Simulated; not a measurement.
A made-up structure of C₂H₅BN (charge +1), singlet:

```xyz
9
angstrom
N -0.4253 -0.5379 0.8084
C 0.0762 0.2816 -0.1765
B 0.8143 -0.9772 -0.0876
C -0.2883 1.3452 -0.8244
H 0.2620 1.6752 -1.6681
H -1.1307 1.9192 -0.5335
H 1.6381 -1.8031 -0.2383
H -1.2531 -0.5915 1.4020
H 0.2594 -1.1829 1.2028
```

It is relaxed with PBE-D4/def2-SVP and then PBE0-D4/def2-TZVP. Atoms count as bonded within 1.22 times the sum of their covalent radii (H–H: 0.88 Å). The end point is not checked to be a true minimum.

(1) Does its bonding change? (Judge from chemistry; the calculation decides.)

Answers

(1) By the calculation: No: no bond forms or breaks.

Where it ends: The first stage lowers the energy by 2.32 eV in 14 steps. It ends as C₂H₅BN ([CH2][C]1[BH][NH2]1), total charge +1:
N1  (-0.234, -0.626, 0.868)
C2  (0.126, 0.181, -0.349)
B3  (0.781, -1.108, -0.202)
C4  (-0.269, 1.366, -0.783)
H5  (0.144, 1.747, -1.712)
H6  (-0.991, 1.978, -0.252)
H7  (1.459, -2.048, -0.388)
H8  (-1.160, -1.049, 0.922)
H9  (0.095, -0.314, 1.781)
(Å)

Labels in which every atom is bracketed show which atoms are joined, not bond orders.

For scale, one of the runs: PBE0-D4/def2-TZVP relaxation, 154 basis functions, launched by `dft run in.yaml --threads 2 --pin off --events-out ev --progress --plain --max-ram 4352MiB`. The run took about 15 s on 2 CPU threads of an Arm Neoverse V2 (shared host).
